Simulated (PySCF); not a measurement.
**What moves σ(S)?**

GIAO PBE0/pcSseg-1 on GFN2-xTB geometries (PySCF 2.14.0 with density-fitted response routines, gas phase, non-relativistic):

```csv
SMILES,Hirshfeld charge (e) of S,σ(S) (ppm)
COC(=O)COC(=S)O[SiH3],-0.179,351.1
O=C(O)COC(=S)O[SiH3],-0.202,320.9
[SiH3]OCOC(=S)O[SiH3],-0.178,354.0
C=CCOC(=S)O[SiH3],-0.214,320.3
COC(=S)O[SiH3],-0.187,350.5
CCCCOC(=S)O[SiH3],-0.218,318.4
[SiH3]OC(=S)OCC1CC1,-0.219,320.9
```

Question: Fit σ(S) as a line in the Hirshfeld charge of S. How well does it hold?

Answer: σ = 511.5 + 891.0 x, with x in e; correlation +0.95, rms deviation 4.9 ppm, largest 10.7 ppm at `O=C(O)COC(=S)O[SiH3]`. A charge says how many electrons sit at the atom, not how easily they circulate, so such a line holds only within like compounds.

Question: A further member, `COCOC(=S)O[SiH3]`, has x = -0.213. What does the line predict, and what does the calculation give?

Answer: The line gives 321.7 ppm; the calculation 310.6 ppm, a difference of -11.1 ppm, outside the usual scatter of the fit.

Run times: 8 timed runs behind this (PBE0/pcSseg-1 NMR shielding; inputs of 12 to 21 atoms) took 16 to 90 s of wall time each (median 46 s), on one thread of Arm Neoverse N1 or Arm Neoverse V2. The hosts were shared with other jobs.
